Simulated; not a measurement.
Results of a calculation; reference values are marked as such.
Question: The neptunium ion Np26+, 67 electrons, occupied as [Kr] 4d10 4f14 5s2 5p5. Level of theory: Dirac Kohn-Sham, BLYP, spin-unpolarised, spherical densities, finite nucleus; open shells fill j = l - 1/2 first; Fermi nuclear charge, rms radius 5.7436 fm (a radial shooting solver on a logarithmic mesh with Libxc functionals). Some entries of the table are withheld. Estimate them.

orbital,occ.,eigenvalue (eV),<r^2> (bohr^2),<r> (bohr)
1s1/2,2,-119425.7,0.0002542,(1)
2s1/2,2,-22948.57,0.003735,0.05561
2p1/2,2,(2),0.002564,0.04493
2p3/2,4,(3),0.003726,0.05529
3s1/2,2,-6305.456,0.02413,0.1447
3p1/2,2,-5953.990,0.02162,0.1358
3p3/2,4,-5018.265,0.02770,0.1543
3d3/2,4,-4455.678,0.02074,0.1329
3d5/2,6,-4266.557,0.02235,0.1384
4s1/2,2,-2091.583,0.1107,0.3130
4p1/2,2,-1931.322,0.1099,0.3107
4p3/2,4,-1682.676,0.1362,0.3464
4d3/2,4,-1425.651,0.1342,0.3415
4d5/2,6,-1379.546,0.1422,0.3519
4f5/2,6,-1041.807,0.1314,(4)
4f7/2,8,-1029.401,0.1351,(5)
5s1/2,2,-920.2918,0.4235,0.6165
5p1/2,2,-853.1861,0.4453,0.6311
5p3/2,3,-780.2960,0.5275,0.6874

Answer: 
(1) 1s1/2 <r> (bohr): 0.01344
(2) 2p1/2 eigenvalue (eV): -22186.95
(3) 2p3/2 eigenvalue (eV): -18146.01
(4) 4f5/2 <r> (bohr): 0.3363
(5) 4f7/2 <r> (bohr): 0.3412

Timing: the calculation behind this took 0.14 s on one thread (processor not recorded).
